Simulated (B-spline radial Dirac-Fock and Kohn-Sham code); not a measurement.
# Magnetic form factor of the 6d shell of Ac

System: the free actinium atom, configuration 1s2 2s2 2p6 3s2 3p6 3d10 4s2 4p6 4d10 4f14 5s2 5p6 5d10 6s2 6p6 6d1 7s1 7p1 (an excited configuration).

Input of the calculation (task.json; shells as n, l, electrons):

```json
{"items": [{
  "Z": 89,
  "q": 0,
  "cfg": [[1, 0, 2], [2, 0, 2], [2, 1, 6], [3, 0, 2], [3, 1, 6], [3, 2, 10], [4, 0, 2], [4, 1, 6], [4, 2, 10], [4, 3, 14], [5, 0, 2], [5, 1, 6], [5, 2, 10], [6, 0, 2], [6, 1, 6], [6, 2, 1], [7, 0, 1], [7, 1, 1]],
  "A": 227,
  "rrms": 5.6697,
  "do": ["scatter"],
  "s": [0.0, 0.05, 0.1, 0.15, 0.2, 0.25, 0.3, 0.35, 0.4, 0.45, 0.5, 0.6, 0.7, 0.8, 0.9, 1.0, 1.1, 1.2, 1.4, 1.6, 1.8, 2.0, 2.5, 3.0, 3.5, 4.0, 5.0, 6.0],
  "pz": [0, 0.1, 0.15, 0.21, 0.31, 0.46, 0.67, 0.97, 1.4, 2.1, 3.0, 4.4, 6.5, 9.5, 14.0, 20.0, 30.0, 43.0, 63.0, 93.0, 140.0],
  "hv_scatter": [1000, 5000, 8047.8, 10000, 20000, 50000, 200000, 1000000]
}]}
```

Command: `python xray_run.py task.json out`

Model: Dirac-Fock densities. Program: a radial B-spline solver. ⟨j_K⟩ is the integral of the 6d radial density with the spherical Bessel function j_K(4πsr), s = sin θ/λ.

```csv
s (Å⁻¹),⟨j0⟩,⟨j2⟩,⟨j4⟩
0,1.0000,0.0000,0.0000
0.05,0.7866,0.0808,0.0033
0.1,0.3840,0.1977,0.0314
0.15,0.0990,0.2194,0.0778
0.2,-0.0181,0.1660,0.1086
0.25,-0.0375,0.0969,0.1116
0.3,-0.0218,0.0433,0.0950
0.35,-0.0020,0.0115,0.0706
0.4,0.0112,-0.0030,0.0468
0.45,0.0168,-0.0067,0.0275
0.5,0.0169,-0.0048,0.0137
0.6,0.0097,0.0030,0.0002
0.7,0.0022,0.0078,-0.0018
0.8,-0.0016,0.0083,0.0005
0.9,-0.0023,0.0063,0.0031
1,-0.0012,0.0037,0.0047
1.1,0.0002,0.0015,0.0050
1.2,0.0014,0.0001,0.0044
1.4,0.0024,-0.0006,0.0024
1.6,0.0019,0.0000,0.0007
```

Radial moments of the shell: ⟨r²⟩ = 13.12, ⟨r⁴⟩ = 307.4, ⟨r⁶⟩ = 12080 in powers of bohr.
